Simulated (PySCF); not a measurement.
A PySCF script (with the pyscf-properties extension) for the NMR shieldings of `[SiH2]([Se]CC)Br`, C₂H₇BrSeSi, on a GFN2-xTB geometry:

```python
import basis_set_exchange as bse
import numpy as np
from pyscf import gto, dft
from pyscf.prop import nmr

atoms = """
C    -1.556587    0.279930    0.277831
C    -0.881179   -0.383351   -0.903900
Se    0.560123   -1.637700   -0.372095
Si    2.018917   -0.173220    0.558193
Br    2.124664    1.694207   -0.642216
H    -1.923734   -0.463368    0.983357
H    -0.872992    0.949250    0.798155
H    -2.402806    0.867594   -0.073378
H    -0.438248    0.350499   -1.580477
H    -1.582243   -1.004403   -1.462779
H     3.340675   -0.767334    0.511126
H     1.614608    0.287211    1.880157
"""
names = dict.fromkeys(["C", "Se", "Si", "Br", "H"], "pcSseg-1")
basis = {el: gto.basis.parse(bse.get_basis(n, elements=[el], fmt="nwchem")) for el, n in names.items()}
mol = gto.M(atom=atoms, basis=basis, charge=0, verbose=0)
mf = dft.RKS(mol, xc="PBE0")
mf.grids.level = 2
mf.grids.alignment = dft.numint.BLKSIZE   # the property module wants whole blocks of grid points
mf.conv_tol = 1e-9
mf.kernel()

calc = nmr.RKS(mf)   # GIAO
C = mf.mo_coeff
Co = C[:, mf.mo_occ > 0]
resp = mf.gen_response(singlet=True, hermi=2)
def vind(x):   # induced exchange potential for any number of trial vectors
    d = np.einsum("pi,xij,qj->xpq", C, 2 * x.reshape(-1, C.shape[1], Co.shape[1]), Co, optimize=True)
    return np.einsum("xpq,pi,qj->xij", resp(d - d.transpose(0, 2, 1)), C, Co, optimize=True).ravel()
mo1, _ = nmr.rhf.solve_mo1(calc, with_cphf=vind)
sigma = calc.kernel(mo1)
for i, s in enumerate(sigma):   # ppm
    print("%2d %-2s %9.2f" % (i, mol.atom_pure_symbol(i), np.trace(s) / 3))
```

Task: Give the expected output.

Result: 
```
 0 C     166.71
 1 C     157.80
 2 Se   1843.05
 3 Si    349.81
 4 Br   2743.30
 5 H      30.28
 6 H      30.15
 7 H      30.23
 8 H      28.48
 9 H      29.16
10 H      25.84
11 H      25.45
```

These numbers come from an equivalent density-fitted implementation of the same equations, which agrees with the script to about 0.01 ppm for H and up to a few tenths of a ppm for heavy atoms, so last digits may differ.

Relativistic effects, spin–orbit coupling among them, are left out; they matter for Br, Se and for the light atoms bonded to it.

Size and cost of the density-fitted run: 175 basis functions, 47 s wall time on 1 thread of an Arm Neoverse N1, shared host; peak memory 0.85 GiB.
